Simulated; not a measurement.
The numbers below are computed, except where a source is named.
The thulium ion Tm+, configuration [Xe] 4f13 6s1. Code: a radial shooting solver on a logarithmic mesh with Libxc functionals. Model: Dirac Kohn-Sham, PBEsol, spin-unpolarised, spherical densities, finite nucleus; open shells fill j = l - 1/2 first; Fermi nuclear charge, rms radius 5.2256 fm.

Spin-orbit splittings of the eigenvalues, e(l+1/2) - e(l-1/2), with zeta = 2 splitting/(2l+1) and mean radii in bohr:

shell,occ.,splitting (eV),zeta (eV),<r> j=l-1/2,<r> j=l+1/2
2p,6,979.6,653.1,0.07009,0.07748
3p,6,206.8,137.9,0.2103,0.2242
3d,10,45.22,18.09,0.1973,0.2016
4p,6,46.75,31.17,0.5063,0.5383
4d,10,8.504,3.401,0.5653,0.5767
4f,13,1.197,0.3420,0.7946,0.8168
5p,6,5.740,3.827,1.391,1.506

Timing: the calculation behind this took 0.2 s (wall time) on one thread (processor not recorded).
